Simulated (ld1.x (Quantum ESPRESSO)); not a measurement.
# Th (Z = 90): excitation energies, all-electron against TM

ld1.x (Quantum ESPRESSO) 7.5 input, shortened:

```
&input
   title='Th', zed=90., rel=1, dft='PZ', iswitch=3,
   config='[Rn] 5f0 6d2 7s0.5 7p0'
 /
 &inputp
   pseudotype=2, tm=.true., lloc=2,
   nlcc=.false.
 /
4
6S  1  0   2.00   0.00  1.95  1.95  0.0
6P  2  1   6.00   0.00  2.00  2.00  0.0
5F  4  3   0.00   0.00  1.70  1.70  0.0
6D  3  2   2.00   0.00  2.35  2.35  0.0
 &test
   configts(1)='5f0 6s2 6p6 6d2 7s0.5 7p0'
 /
```

Occupied shells without a wave of their own: 7s. They enter only through the test configuration that unscreens the potential.

Energies are relative to the spin-unpolarised reference configuration 5f0 6s2 6p6 6d2 7s0.5 7p0; without spin polarisation the order of configurations can differ from experiment. Spin-polarised rows fill each open shell by Hund’s rule, majority spin first. The frozen-core shift is the all-electron ΔE with the core orbitals held at their reference shape minus the fully relaxed ΔE.

| valence configuration | charge | ΔE all-electron (eV) | error AE − PS (meV) | frozen-core shift (meV) |
| --- | --- | --- | --- | --- |
| 5f0 6s2 6p6 6d2 7s2 7p0 | 0 | -12.636 | +716 | -3.2 |
| 5f0 6s2 6p6 6d1 7s2 7p1 | 0 | -10.324 | +911 | -7.0 |
| 5f0 6s2 6p6 6d0 7s0 7p0 | +4 | 53.311 | -698 | +14 |
| 5f1 6s2 6p6 6d2 7s0 7p0 | +1 | -4.436 | -178 | +113 |
| 5f0 6s1 6p6 6d2 7s2 7p0 | +1 | 38.531 | +1403 | +58 |
| 5f0 6s2 6p6 6d2 7s0.5 7p0 (spin-polarised) | +1.5 | -0.684 | +17 | 0.0 |
| 5f0 6s2 6p6 6d2 7s2 7p0 (spin-polarised) | 0 | -12.990 | +717 | -2.9 |

**Question.** What are ΔE and the potential's error for 5f0 6s2 6p6 6d2 7s1 7p0?

**Answer.** ΔE = -5.542 eV all-electron; the error (AE − PS) is +305 meV.

**Question.** What are ΔE and the potential's error for 5f0 6s2 6p6 6d2 7s0 7p0?

**Answer.** ΔE = 6.939 eV all-electron; the error (AE − PS) is -400 meV.

The 7s level has no wave, so the channel is fitted at the deeper level alone: the likely source of the large errors. A variational frozen-core shift is positive and of second order in the change. This column holds negative values, so the frozen-core run of ld1.x carries numerical noise or an error of first order here, and the column gives no more than the rough size of the effect.

The potential misses its own reference levels by up to 0.7 eV.

Timing: the calculation behind this took 4.6 s (wall time) on one thread (processor not recorded).
